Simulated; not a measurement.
Geometry (Å), basis 6-31G:
```xyz
4

Ge    -0.17166     0.01610     0.25300
O     -1.13775    -1.22265    -0.40046
F      0.02314     1.44217    -0.86530
F      1.59855    -0.41262     0.32170
```

Output of a run of the program:

```
Functional definition: HF
integrals: 0.03 GiB planned
491 factors; integrals over basis functions are off by at most 4.4e-4 eV
mean field: 0.22 GiB planned
mean field evaluation 1: about -63910.7579 eV, gradient 2.3e1 eV
mean field evaluation 2: about -63910.8516 eV, gradient 2.3e1 eV
mean field evaluation 4: about -63913.6794 eV, gradient 2.5e0 eV
mean field evaluation 8: about -63913.8478 eV, gradient 8.2e-1 eV
mean field evaluation 16: about -63913.9673 eV, gradient 1.5e-1 eV
mean field evaluation 32: about -63913.9336 eV, gradient 3.9e-1 eV
mean field evaluation 64: about -63913.0226 eV, gradient 9.3e-2 eV
mean field evaluation 96: about -63913.0222 eV, gradient 9.2e-2 eV
mean field evaluation 128: about -63913.0198 eV, gradient 4.8e-1 eV
mean field evaluation 160: about -63912.2832 eV, gradient 4.3e-4 eV
mean field evaluation 192: about -63913.0227 eV, gradient 7.5e-4 eV
mean field evaluation 224: about -63913.9236 eV, gradient 4.3e-1 eV
mean field evaluation 256: about -63907.7134 eV, gradient 1.3e1 eV
mean field -63913.96756106 eV, -2348.7949854259 hartree, gradient 2.6e-6 eV, S^2 0.791400; 11 other end points of the search recorded, 0 dependent functions left out
determinant -63913.96756106 eV, -2348.7949854259 hartree, with singles and doubles -63925.57290702 eV, -2349.2214740233 hartree
determinant -63913.02266403 eV, -2348.7602611004 hartree, with singles and doubles -63923.76581941 eV, -2349.1550647788 hartree
determinant -63912.28317411 eV, -2348.7330853470 hartree, with singles and doubles -63923.27493795 eV, -2349.1370252175 hartree
17 core orbitals not correlated
reference -63913.96756106 eV, -2348.7949854259 hartree; 13, 12 occupied and 26, 27 virtual orbitals, 491 factors
second order -11.23543020 eV of doubles, -0.00000000 eV of singles
coupled cluster: 0.15 GiB planned
cycle   1  -11.60972600 eV  change   -4.4e-3 eV  update   6.7e-3
cycle   2  -11.61305441 eV  change   -3.3e-3 eV  update   5.3e-3
cycle   3  -11.61614607 eV  change   -3.1e-3 eV  update   3.9e-3
cycle   4  -11.61678469 eV  change   -6.4e-4 eV  update   1.9e-3
cycle   5  -11.62073370 eV  change   -3.9e-3 eV  update   7.7e-4
cycle   6  -11.62208140 eV  change   -1.3e-3 eV  update   3.0e-4
cycle   7  -11.62216110 eV  change   -8.0e-5 eV  update   8.8e-5
cycle   8  -11.62213254 eV  change    2.9e-5 eV  update   4.0e-5
cycle   9  -11.62209607 eV  change    3.6e-5 eV  update   1.4e-5
cycle  10  -11.62210053 eV  change   -4.5e-6 eV  update   6.1e-6
perturbative correction -0.22224672 eV, -0.0081674163 hartree
Total energy: -63925.81190831 eV, -2349.2302571587 hartree
```

Question: Write an input that produces this run.

Answer: Several could match; the one computed here: 
Input:
```yaml
crystal:
  periodic: [false, false, false]
  atoms:
    - {symbol: Ge, position_ang: [-0.17166498, 0.01610315, 0.25299956]}
    - {symbol: O, position_ang: [-1.13774703, -1.22265243, -0.40045561]}
    - {symbol: F, position_ang: [0.02314146, 1.44216773, -0.86529782]}
    - {symbol: F, position_ang: [1.59855361, -0.41262120, 0.32170436]}
basis:
  gaussian:
    orbitals: 6-31G
total_charge: -1
magnetization: {spin_polarized: true, initial_magnetization: 1}
correlation: {method: ccsd_t, electrons: outside_noble_gas}
```
